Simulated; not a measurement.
Input (PBE0/def2-TZVP):

Input:
```yaml
crystal:
  periodic: [false, false, false]
  atoms:
    - {symbol: Si, position_ang: [-0.00084749, -0.02387759, -0.79962295]}
    - {symbol: C, position_ang: [0.63117427, 0.02625407, 0.93227340]}
    - {symbol: C, position_ang: [-0.62919679, 0.02946031, 0.93351348]}
basis:
  gaussian:
    orbitals: def2-TZVP
hamiltonian:
  xc: {name: PBE0}
relax: {f_tol: 0.003, max_steps: 100}
```

Output:

```
Functional definition: PBE0
integrals: 0.02 GiB planned
628 factors; their error is unknown
mean field: 0.24 GiB planned
mean field evaluation 1: about -9934.8965 eV, gradient 4.8e1 eV
mean field evaluation 2: about -9885.1346 eV, gradient 1.2e2 eV
mean field evaluation 4: about -9941.1471 eV, gradient 7.1e0 eV
mean field evaluation 8: about -9941.2759 eV, gradient 2.8e-2 eV
mean field evaluation 16: about -9941.3159 eV, gradient 5.6e-5 eV
mean field -9941.31592648 eV, -365.3366218321 hartree, gradient 5.6e-5 eV, S^2 0.000000; 0 other end points of the search recorded, 0 dependent functions left out
the calculation of the forces begins
reference -9941.31594823 eV, -365.3366226313 hartree; 13, 13 occupied and 86, 86 virtual orbitals, 628 factors
relax step   1: F+E_penalty+E_count = -9941.31592648 eV  Δ(F+E_penalty+E_count) = +0.000e0 eV  max|allowed force component| = 2.912e-1 eV/Å  Δτ_max = 0.0000 Å  (29 SCF iters, accepted)
these checks for a lower state are left out or cut short: starts, cluster_reference, orbital_swaps, neighbouring_geometries, increment
integrals: 0.02 GiB planned
628 factors; their error is unknown
mean field: 0.24 GiB planned
mean field -9941.31717324 eV, -365.3366676497 hartree, gradient 2.1e-5 eV, S^2 0.000000; 0 other end points of the search recorded, 0 dependent functions left out
the calculation of the forces begins
reference -9941.31719498 eV, -365.3366684486 hartree; 13, 13 occupied and 86, 86 virtual orbitals, 628 factors
relax step   2: F+E_penalty+E_count = -9941.31717324 eV  Δ(F+E_penalty+E_count) = -1.247e-3 eV  max|allowed force component| = 1.428e-1 eV/Å  Δτ_max = 0.0032 Å  (32 SCF iters, accepted)
these checks for a lower state are left out or cut short: starts, cluster_reference, orbital_swaps, neighbouring_geometries, increment
integrals: 0.02 GiB planned
628 factors; their error is unknown
mean field: 0.24 GiB planned
mean field evaluation 32: about -9941.3175 eV, gradient 2.2e-5 eV
mean field -9941.31749617 eV, -365.3366795172 hartree, gradient 2.1e-5 eV, S^2 0.000000; 0 other end points of the search recorded, 0 dependent functions left out
the calculation of the forces begins
reference -9941.31751790 eV, -365.3366803157 hartree; 13, 13 occupied and 86, 86 virtual orbitals, 628 factors
relax step   3: F+E_penalty+E_count = -9941.31749617 eV  Δ(F+E_penalty+E_count) = -3.229e-4 eV  max|allowed force component| = 2.026e-2 eV/Å  Δτ_max = 0.0028 Å  (33 SCF iters, accepted)
these checks for a lower state are left out or cut short: starts, cluster_reference, orbital_swaps, neighbouring_geometries, increment
integrals: 0.02 GiB planned
628 factors; their error is unknown
mean field: 0.24 GiB planned
mean field -9941.31750026 eV, -365.3366796676 hartree, gradient 2.1e-5 eV, S^2 0.000000; 0 other end points of the search recorded, 0 dependent functions left out
the calculation of the forces begins
reference -9941.31752199 eV, -365.3366804660 hartree; 13, 13 occupied and 86, 86 virtual orbitals, 628 factors
relax step   4: F+E_penalty+E_count = -9941.31750026 eV  Δ(F+E_penalty+E_count) = -4.093e-6 eV  max|allowed force component| = 2.334e-3 eV/Å  Δτ_max = 0.0002 Å  (33 SCF iters, accepted)
integrals: 0.02 GiB planned
628 factors; their error is unknown
mean field: 0.24 GiB planned
mean field evaluation 64: about -9941.3175 eV, gradient 4.0e-5 eV
mean field -9941.31750026 eV, -365.3366796676 hartree, gradient 2.1e-5 eV, S^2 0.000000; 1 other end points of the search recorded, 0 dependent functions left out
the calculation of the forces begins
reference -9941.31752199 eV, -365.3366804660 hartree; 13, 13 occupied and 86, 86 virtual orbitals, 628 factors
Total energy: -9941.31752199 eV, -365.3366804660 hartree
Atom 0 at    -0.000841    -0.023692    -0.793417 Å, force     0.000000     0.000001     0.000045 eV/Å
Atom 1 at     0.632343     0.026158     0.929169 Å, force    -0.002334     0.000005    -0.000020 eV/Å
Atom 2 at    -0.630372     0.029371     0.930412 Å, force     0.002334    -0.000007    -0.000025 eV/Å
Dipole moment:    -0.000521    -0.014671    -0.491321 e Å
```
